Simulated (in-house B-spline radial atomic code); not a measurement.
The outermost shell (largest non-relativistic mean radius) with and without relativity; Dirac values are averaged over j. Computed with a radial B-spline atomic code at the basis-set limit: non-relativistic Hartree-Fock and Dirac-Hartree-Fock, averages of the configuration (point nuclei without relativity, finite nuclei with it).

```json
{"ion": "S", "configuration": "[Ne] 3s2 3p4", "outermost shell": "3p", "radius non-relativistic (bohr)": "2.0693", "radius Dirac (bohr)": "2.069", "radius change (%)": "-0.011813", "level non-relativistic (eV)": "-11.601", "level Dirac (eV)": "-11.586", "spin-orbit splitting (eV)": "0.092271"}
{"ion": "Ni", "configuration": "[Ar] 3d8 4s2", "outermost shell": "?", "radius non-relativistic (bohr)": "?", "radius Dirac (bohr)": "?", "radius change (%)": "?", "level non-relativistic (eV)": "?", "level Dirac (eV)": "?", "spin-orbit splitting (eV)": "?"}
{"ion": "Pd", "configuration": "[Kr] 4d10", "outermost shell": "4d", "radius non-relativistic (bohr)": "1.5331", "radius Dirac (bohr)": "1.5504", "radius change (%)": "1.1312", "level non-relativistic (eV)": "-9.143", "level Dirac (eV)": "-8.928", "spin-orbit splitting (eV)": "0.5648"}
{"ion": "Sn", "configuration": "[Kr] 4d10 5s2 5p2", "outermost shell": "5p", "radius non-relativistic (bohr)": "3.2859", "radius Dirac (bohr)": "3.2627", "radius change (%)": "-0.70549", "level non-relativistic (eV)": "-6.764", "level Dirac (eV)": "-6.7147", "spin-orbit splitting (eV)": "0.44"}
{"ion": "I", "configuration": "[Kr] 4d10 5s2 5p5", "outermost shell": "5p", "radius non-relativistic (bohr)": "2.5018", "radius Dirac (bohr)": "2.4782", "radius change (%)": "-0.942", "level non-relativistic (eV)": "-10.971", "level Dirac (eV)": "-10.959", "spin-orbit splitting (eV)": "1.139"}
{"ion": "Hf", "configuration": "[Xe] 4f14 5d2 6s2", "outermost shell": "?", "radius non-relativistic (bohr)": "?", "radius Dirac (bohr)": "?", "radius change (%)": "?", "level non-relativistic (eV)": "?", "level Dirac (eV)": "?", "spin-orbit splitting (eV)": "?"}
{"ion": "Os", "configuration": "[Xe] 4f14 5d6 6s2", "outermost shell": "6s", "radius non-relativistic (bohr)": "3.6037", "radius Dirac (bohr)": "3.1731", "radius change (%)": "-11.95", "level non-relativistic (eV)": "-6.556", "level Dirac (eV)": "-7.867", "spin-orbit splitting (eV)": "-"}
{"ion": "Tl", "configuration": "[Xe] 4f14 5d10 6s2 6p1", "outermost shell": "6p", "radius non-relativistic (bohr)": "3.9263", "radius Dirac (bohr)": "3.8471", "radius change (%)": "-2.0164", "level non-relativistic (eV)": "-5.235", "level Dirac (eV)": "-5.1198", "spin-orbit splitting (eV)": "0.94725"}
{"ion": "Pa", "configuration": "[Rn] 5f2 6d1 7s2", "outermost shell": "7s", "radius non-relativistic (bohr)": "5.1054", "radius Dirac (bohr)": "4.4156", "radius change (%)": "-13.512", "level non-relativistic (eV)": "-4.489", "level Dirac (eV)": "-5.41", "spin-orbit splitting (eV)": "-"}
{"ion": "Cf", "configuration": "[Rn] 5f10 7s2", "outermost shell": "?", "radius non-relativistic (bohr)": "?", "radius Dirac (bohr)": "?", "radius change (%)": "?", "level non-relativistic (eV)": "?", "level Dirac (eV)": "?", "spin-orbit splitting (eV)": "?"}
{"ion": "Db", "configuration": "[Rn] 5f14 6d3 7s2", "outermost shell": "7s", "radius non-relativistic (bohr)": "4.2608", "radius Dirac (bohr)": "3.2784", "radius change (%)": "-23.057", "level non-relativistic (eV)": "-5.473", "level Dirac (eV)": "-8.0771", "spin-orbit splitting (eV)": "-"}
{"ion": "Mc", "configuration": "[Rn] 5f14 6d10 7s2 7p3", "outermost shell": "7p", "radius non-relativistic (bohr)": "3.4238", "radius Dirac (bohr)": "3.241", "radius change (%)": "-5.3389", "level non-relativistic (eV)": "-7.304", "level Dirac (eV)": "-7.9545", "spin-orbit splitting (eV)": "6.2674"}
```

Question: Fill in the row of Ni.

Answer: outermost shell: 4s; radius non-relativistic (bohr): 3.0551; radius Dirac (bohr): 3.0121; radius change (%): -1.4085; level non-relativistic (eV): -7.531; level Dirac (eV): -7.6608.

Question: Fill in the row of Hf.

Answer: outermost shell: 6s; radius non-relativistic (bohr): 4.0684; radius Dirac (bohr): 3.6939; radius change (%): -9.2054; level non-relativistic (eV): -5.725; level Dirac (eV): -6.5223.

Question: Fill in the row of Cf.

Answer: outermost shell: 7s; radius non-relativistic (bohr): 5.0067; radius Dirac (bohr): 4.2373; radius change (%): -15.367; level non-relativistic (eV): -4.508; level Dirac (eV): -5.4089.

Run times: 24 timed runs behind this needed 0.04 to 2.9 s of wall time each (median 0.64 s), on one thread (processor not recorded).
